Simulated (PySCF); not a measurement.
Compound: C6H11O2P.
Structure used (PBE0-D3(BJ)/def2-SVP), in Å, numbered top down from 1:
```xyz
20
C6H11O2P angstrom
C      2.524   -0.156    0.115
P      0.905   -0.163   -0.697
O      0.939   -0.349   -2.185
C      0.042    1.363   -0.188
C     -1.415    1.286   -0.658
C     -2.171    0.098   -0.088
O     -3.213    0.237    0.505
C     -1.570   -1.277   -0.330
C     -0.122   -1.408    0.158
H      3.024   -1.114   -0.089
H      3.129    0.650   -0.324
H      2.439   -0.005    1.201
H      0.553    2.221   -0.653
H      0.104    1.486    0.906
H     -1.974    2.194   -0.392
H     -1.415    1.185   -1.758
H     -1.580   -1.455   -1.420
H     -2.226   -2.017    0.148
H      0.276   -2.406   -0.080
H     -0.054   -1.268    1.250
```

Method: TDDFT CAM-B3LYP/def2-SVPD, vertical, gas phase, core orbitals frozen in the response in PySCF 2.14.0, density-fitted response routines.

Transition dipole moments from the ground state, in atomic units and in the frame of the coordinates above (overall signs are arbitrary), for the states with f of 0.002 or more among the lowest 8:

```json
{"state": "S2", "E (eV)": "6.597", "μx": "0.010", "μy": "0.184", "μz": "-0.023"}
{"state": "S3", "E (eV)": "6.987", "μx": "-0.384", "μy": "0.020", "μz": "-0.021"}
{"state": "S4", "E (eV)": "7.154", "μx": "-0.010", "μy": "-0.145", "μz": "0.019"}
{"state": "S5", "E (eV)": "7.358", "μx": "0.029", "μy": "0.467", "μz": "-0.058"}
{"state": "S6", "E (eV)": "7.563", "μx": "0.294", "μy": "-0.021", "μz": "-0.039"}
{"state": "S7", "E (eV)": "7.729", "μx": "0.009", "μy": "0.129", "μz": "-0.017"}
{"state": "S8", "E (eV)": "7.950", "μx": "-0.006", "μy": "-0.126", "μz": "0.015"}
```

(1) Work out the oscillator strengths.

(2) What is the point group, and which symmetry does each of these states have?

(3) Which bond between heavy atoms lies closest to the direction of the S5 transition dipole?

(4) What angle do the transition dipoles of S3 and S6 make?

(5) How is the summed strength of these states shared among x, y and z?

Answers

(1) f = (2/3) ΔE |μ|² with ΔE in hartree (27.2114 eV).

| state | \|μ\|² (au) | \|μ\| (D) | f |
| --- | --- | --- | --- |
| S2 | 0.035 | 0.47 | 0.006 |
| S3 | 0.148 | 0.98 | 0.025 |
| S4 | 0.021 | 0.37 | 0.004 |
| S5 | 0.222 | 1.20 | 0.040 |
| S6 | 0.088 | 0.76 | 0.016 |
| S7 | 0.017 | 0.33 | 0.003 |
| S8 | 0.016 | 0.32 | 0.003 |

(2) Cs. Polarised normal to the mirror plane, so A″: S2, S4, S5, S7 and S8. Polarised in the mirror plane, so A′: S3 and S6.

(3) C6–C8 and C5–C6, at 32° from it; next P2–C9 and P2–C4 at 40°.

(4) |cos θ| = |μa·μb| / (|μa| |μb|) = 0.98, so θ ≈ 11° (taken between 0 and 90°, since the signs are arbitrary).

(5) (2/3) Σ ΔE μα² gives 0.041 for x, 0.055 for y and 0.001 for z, 0.097 in all.

All these states lie below the vertical ionisation energy of 9.59 eV (ΔSCF).

One conformer stands for the species.

Time and hardware: the TDDFT CAM-B3LYP/def2-SVPD run behind this (20 atoms in its input) needed 7.7 min of wall time on one thread of Arm Neoverse V1, with a peak memory of 1.5 GiB. The host was shared, so the time is rough.
